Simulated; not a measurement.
The rutherfordium ion Rf3+, 101 electrons, occupied as [Hg] 5f14 6p4 7s1 6f2 (not the ground configuration). All-electron calculation, scalar-relativistic Kohn-Sham, MS2 meta-GGA, spin-polarised, spherical densities, finite nucleus; open shells are filled with parallel spins first (spin-orbit coupling, left out, can overturn this in heavy ions); meta-GGA in the generalised Kohn-Sham scheme; Fermi nuclear charge, rms radius 5.95 fm (estimated from 0.836 A^(1/3) + 0.57 fm). Program: a radial shooting solver on a logarithmic mesh with Libxc functionals.

Radial electron density D(r) = 4 pi r^2 rho(r):

| r (bohr) | D(r) (e/bohr) | spin D(r) |
|---|---|---|
| 0.0009163 | 39.43 | 0.00196 |
| 0.001075 | 47.08 | 0.00232 |
| 0.001262 | 55.85 | 0.00273 |
| 0.001481 | 65.77 | 0.00319 |
| 0.001738 | 76.79 | 0.00369 |
| 0.002039 | 88.76 | 0.00423 |
| 0.002393 | 101.4 | 0.00481 |
| 0.002808 | 114.4 | 0.00543 |
| 0.003295 | 127.0 | 0.00609 |
| 0.003867 | 138.5 | 0.00683 |
| 0.004538 | 148.0 | 0.00773 |
| 0.005326 | 154.6 | 0.00893 |
| 0.00625 | 157.6 | 0.0107 |
| 0.007334 | 156.6 | 0.0134 |
| 0.008607 | 151.9 | 0.0177 |
| 0.0101 | 145.0 | 0.0242 |
| 0.01185 | 138.3 | 0.0334 |
| 0.01391 | 135.1 | 0.0456 |
| 0.01632 | 138.4 | 0.0601 |
| 0.01915 | 150.1 | 0.0749 |
| 0.02248 | 169.3 | 0.0859 |
| 0.02638 | 191.1 | 0.0874 |
| 0.03096 | 207.9 | 0.0748 |
| 0.03633 | 212.3 | 0.0478 |
| 0.04263 | 201.9 | 0.0156 |
| 0.05003 | 183.2 | -0.00242 |
| 0.05871 | 169.3 | 0.0152 |
| 0.06889 | 172.0 | 0.0726 |
| 0.08085 | 190.3 | 0.139 |
| 0.09487 | 207.7 | 0.158 |
| 0.1113 | 203.9 | 0.0957 |
| 0.1307 | 176.1 | 0.00564 |
| 0.1533 | 145.9 | 0.00632 |
| 0.1799 | 138.1 | 0.144 |
| 0.2111 | 151.5 | 0.283 |
| 0.2478 | 158.4 | 0.231 |
| 0.2908 | 136.8 | 0.0445 |
| 0.3412 | 97.16 | 0.0455 |
| 0.4004 | 67.17 | 0.358 |
| 0.4699 | 58.54 | 0.614 |
| 0.5514 | 59.79 | 0.421 |
| 0.6471 | 56.37 | 0.0241 |
| 0.7594 | 45.86 | 0.110 |
| 0.8912 | 33.74 | 0.869 |
| 1.046 | 23.64 | 1.75 |
| 1.227 | 15.76 | 2.16 |
| 1.44 | 9.634 | 2.02 |
| 1.69 | 5.341 | 1.68 |
| 1.983 | 2.895 | 1.44 |
| 2.328 | 1.792 | 1.33 |
| 2.731 | 1.325 | 1.21 |
| 3.205 | 1.026 | 1.01 |
| 3.761 | 0.7362 | 0.734 |
| 4.414 | 0.4565 | 0.456 |
| 5.18 | 0.2314 | 0.231 |
| 6.079 | 0.09122 | 0.0912 |
| 7.133 | 0.02633 | 0.0263 |
| 8.371 | 0.005156 | 0.00516 |
| 9.824 | 0.0006382 | 0.000638 |

D(r) has 5 maxima, at r = 0.00650, 0.0352, 0.100, 0.240, 0.560 bohr, and minima at 0.0140, 0.0621, 0.173, 0.474 bohr, inside which lie 1.80, 10.63, 30.22, 62.98 electrons.

Timing: the run behind this took 0.44 s of wall time on one thread (processor not recorded).
